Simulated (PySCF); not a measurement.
**Finite-field polarisability of Rn (radon, neutral)**

[Rn], closed-shell 1S. All numbers are calculated (PySCF 2.14, scalar relativity through the core potential, in aug-cc-pVTZ-PP with one added diffuse shell each of d, f type with ECP60MDF (6s5p5d3f, 67 functions)). Frozen: 5s2 5p6 5d10. Energy changes in a uniform field (μhartree):

```tsv
axis	F (au)	HF	MP2	CCSD	CCSD(T)
x	0.0025	-102.470	-106.227	-106.234	-106.881
x	0.005	-410.041	-425.092	-425.118	-427.712
```

Task: Derive α along x at CCSD(T) from the two fields.

Result: With ΔE = −αF²/2 − γF⁴/24, α = −(16 ΔE(F) − ΔE(2F))/(6F²) = 34.20 bohr³.

Task: And the mean polarisability at each level?

Result: HF 32.79, MP2 33.99, CCSD 33.99, CCSD(T) 34.20 bohr³. Reference: 35 ± 2 bohr³ (recommended; Schwerdtfeger and Nagle, table of static dipole polarizabilities (2023 update)).
